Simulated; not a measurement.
Excited configurations of the fermium ion Fm+: one electron is placed in a higher orbital outside [Rn] 5f12. The ground configuration is [Rn] 5f12 7s1. Calculated with a radial shooting solver on a logarithmic mesh with Libxc functionals: scalar-relativistic Kohn-Sham, BLYP, spin-polarised, spherical densities, finite nucleus; open shells are filled with parallel spins first (spin-orbit coupling, left out, can overturn this in heavy ions); Fermi nuclear charge, rms radius 5.89 fm (estimated from 0.836 A^(1/3) + 0.57 fm). Excitation = E - E(ground); binding = E(ion) - E, where the ion is the core of charge +2; n* = 2/sqrt(2 binding) in atomic units, and the quantum defect is n - n*.

outer orbital  excitation (eV)  binding (eV)     n*  eigenvalue (eV)
6d                       3.437         9.479  2.396           -6.001
6f                       9.428         3.488  3.950           -2.447
7p                       4.623         8.292  2.562           -6.216
7d                       8.274         4.642  3.424           -3.487
7f                      10.498         2.418  4.744           -1.798

The Delta-SCF ionisation energy is 12.916 eV (NIST Atomic Spectra Database: 12.4 eV, semi-empirical). Self-interaction in the functional shifts the binding energies and quantum defects, so they are the method's values and not measured ones. Open shells are spherical and high-spin; term and fine-structure splittings are not resolved. Spin-orbit splitting is averaged out at the scalar-relativistic level.

Timing: 7 timed runs behind this took 0.37 to 0.81 s of wall time each (median 0.4 s), on one thread (processor not recorded).
